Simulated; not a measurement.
Reactions of methyl methacrylate, C5H8O2.

Isolated molecules relaxed with PBE0-D4/def2-TZVP; ΔE leaves out vibrations. CCSD(T)/CBS adds triple-zeta CCSD(T) − MP2 to the extrapolated MP2 energy (def2 sets, frozen cores). This one scheme is used for every species. Elements past krypton have def2 core potentials. For Ge, In, Se outer-core shells are correlated without core-valence functions, which leaves a few kJ/mol of doubt a bond. Scalar relativity is left out up to krypton. Each species was taken in one conformer, which may not be the lowest.

```tsv
reaction	MP2/CBS(def2) (eV)	HF/CBS(def2) (eV)	CCSD/CBS(def2) (eV)
`C=C(C)C(=O)OC` + `[CH3][GeH]([SH])[Cl]` → `C[S][GeH]([CH3])[Cl]` + `C=C(C)C(=O)O`	-0.31	-0.13	-0.25
`C=C(C)C(=O)OC` + `C#C[SeH]` → `C#C[Se]C` + `C=C(C)C(=O)O`	-0.59	-0.42	-0.51
`C=C(C)C(=O)OC` → `CC(=O)CC(C)=O`	-0.27	-0.29	-0.28
`C=C(C)C(=O)OC` + CH₃OH → `C=C(C)OC` + `COC=O`	0.32	0.24	0.31
`C=C(C)C(=O)OC` + `N[SiH2]C=O` → `CN[SiH2]C=O` + `C=CC(=O)OC`	0.59	0.41	0.52
`C=C(C)C(=O)OC` + H₂ → `C=C(C)C=O` + CH₃OH	0.16	-0.06	0.06
`C=C(C)C(=O)OC` + CH₃OH → `COC(=O)OC` + `C=CC`	-0.08	-0.38	-0.16
`C=C(C)C(=O)OC` + `[NH2][In]([F])[F]` → `C[NH][In]([F])[F]` + `C=CC(=O)OC`	0.63	0.48	0.57
`C=C(C)C(=O)OC` + `C#CCO` → `C#CCOC(=O)OC` + `C=CC`	0.01	-0.24	-0.05
`C=C(C)C(=O)OC` + `BN` → `BNC(=C)C` + `COC=O`	0.34	0.32	0.34
```

Question: Give the CCSD(T)/CBS values in the same order. (Estimate.)

Answer: Computed: -0.25, -0.52, -0.26, 0.31, 0.54, 0.12, -0.12, 0.59, -0.03, 0.34 eV.

Largest T1 diagnostic: 0.016, for `[NH2][In]([F])[F]`.

Wall times of runs on species here (2 to 15 atoms): PBE0-D4/def2-TZVP relaxation (23 runs), 0.15 to 58 s each on 2 to 8 threads, plus one NVIDIA H100 GPU for 4 of the runs; PBE0-D4/def2-TZVP vibrational analysis (19 runs), 0.15 s to 3.7 min each on 2 to 8 threads, plus one NVIDIA H100 GPU for 2 of the runs. They ran on various AMD EPYC, Arm Neoverse and Intel Xeon processors (where recorded). Some hosts and some GPUs were shared with other jobs. The program was a development build.
